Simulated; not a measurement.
Question: These are the eigenvalues of the occupied orbitals of an atom or ion with whole-number occupations (eV). All-electron calculation, Dirac Kohn-Sham, PBE, spin-unpolarised, spherical densities, point nucleus. Program: a radial shooting solver on a logarithmic mesh with Libxc functionals.

| orbital | eigenvalue |
|---|---|
| 1s1/2 | -174515.1 |
| 2s1/2 | -34849.80 |
| 2p1/2 | -33720.51 |
| 2p3/2 | -24853.46 |
| 3s1/2 | -9242.535 |
| 3p1/2 | -8740.665 |
| 3p3/2 | -6613.565 |
| 3d3/2 | -5893.850 |
| 3d5/2 | -5515.762 |
| 4s1/2 | -2591.595 |
| 4p1/2 | -2357.717 |
| 4p3/2 | -1760.781 |
| 4d3/2 | -1414.784 |
| 4d5/2 | -1315.225 |
| 4f5/2 | -860.1105 |
| 4f7/2 | -831.2898 |
| 5s1/2 | -655.9366 |
| 5p1/2 | -555.6566 |
| 5p3/2 | -390.2965 |
| 5d3/2 | -249.3492 |
| 5d5/2 | -225.6124 |
| 6s1/2 | -123.1540 |
| 6p1/2 | -89.8301 |
| 5f5/2 | -63.1812 |
| 6p3/2 | -59.1565 |
| 5f7/2 | -58.6967 |
| 6d3/2 | -23.8699 |
| 7s1/2 | -23.6256 |
| 6d5/2 | -21.6461 |

Which element is it, and in what charge state? The configuration may be excited. Open shells, if any, fill j = l - 1/2 first.

Answer: Z = 108, hassium, charge +2: Hs2+ in [Rn] 5f14 6d5 7s1. The list shows which subshells hold electrons but not how many an open one holds; the 1s level, -6413.3 hartree, gives Z - s = 113.3 by -(Z - s)^2/2, which with screening and relativity narrows Z to a few neighbours, and the depths of the outer levels then fix element, charge and occupations together.

Timing: the run behind this needed 0.32 s of wall time on one thread (processor not recorded).
